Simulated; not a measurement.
Consider the redistribution: `FB(S)S` + `COB(F)Cl` → `SB(S)Cl` + `COB(F)F`.

Computed with an electronic-structure code on PBE0-D4/def2-TZVP structures; ΔE is electronic, products minus reactants. CCSD(T)/CBS adds triple-zeta CCSD(T) − MP2 to the extrapolated MP2 energy (def2 sets, frozen cores). DFT in def2-TZVPP. HSE06 is defined as in plane-wave codes. One conformer a species, not always the lowest.

```json
{"level": "revPBE-D4", "ΔE (eV)": "-0.13"}
{"level": "BLYP-D4", "ΔE (eV)": "-0.12"}
{"level": "PBE0-D4", "ΔE (eV)": "-0.16"}
{"level": "HSE06-D4", "ΔE (eV)": "-0.16"}
{"level": "RPA@PBE/def2-TZVPP", "ΔE (eV)": "-0.16"}
{"level": "CCSD(T)/def2-SVP", "ΔE (eV)": "-0.16"}
{"level": "MP2/def2-QZVPP", "ΔE (eV)": "-0.21"}
{"level": "CCSD/CBS(def2)", "ΔE (eV)": "-0.18"}
```

Task: What does CCSD(T)/CBS give? (Best estimate.)

Result: the program gave: -0.18 eV. The listed levels differ from it by 0.05, 0.06, 0.02, 0.02, 0.02, 0.02, -0.03, 0.00 eV.

Task: What do rigid-rotor, harmonic-oscillator terms from PBE0-D4/def2-TZVP frequencies (298.15 K, 1 bar) make of the CCSD(T)/CBS value? (Estimate.)

Result: the program gave: ΔZPE = +0.02 eV, ΔH = -0.17 eV, ΔS = -5 J/(mol·K), ΔG = -0.16 eV. Modes under 50 cm⁻¹ make the entropy rough.

Largest T1 diagnostic among the species: 0.013.

From PBE to PBE0 (25 % exact exchange), in def2-TZVPP and without D4, ΔE moves by −0.03 eV. Leaving LDA and LC-ωPBE aside and taking each functional with its dispersion term where it has one, the values, not all of them listed here, spread over 0.06 eV, from PBE-QIDH to BLYP-D4.

CCSD(T)/CBS has its own doubt, a few kJ/mol and more with outer-core shells, so smaller differences from it don't rank the levels.

Wall times of runs on species here (6 to 8 atoms): LC-wPBE/def2-TZVPP single point, 1.6 s on 4 threads; PBE-D4/def2-TZVPP single point (4 runs), 1.4 to 2.5 s each on 2 to 4 threads; MP2/def2-QZVPP single point (4 runs), 8 to 25 s each on 2 to 4 threads; PBE0-D4/def2-TZVP vibrational analysis (4 runs), 47 s to 1.9 min each on 2 to 4 threads. The processor was Arm Neoverse V1 (where recorded). Some hosts were shared, so the times are rough. The program was a development build.
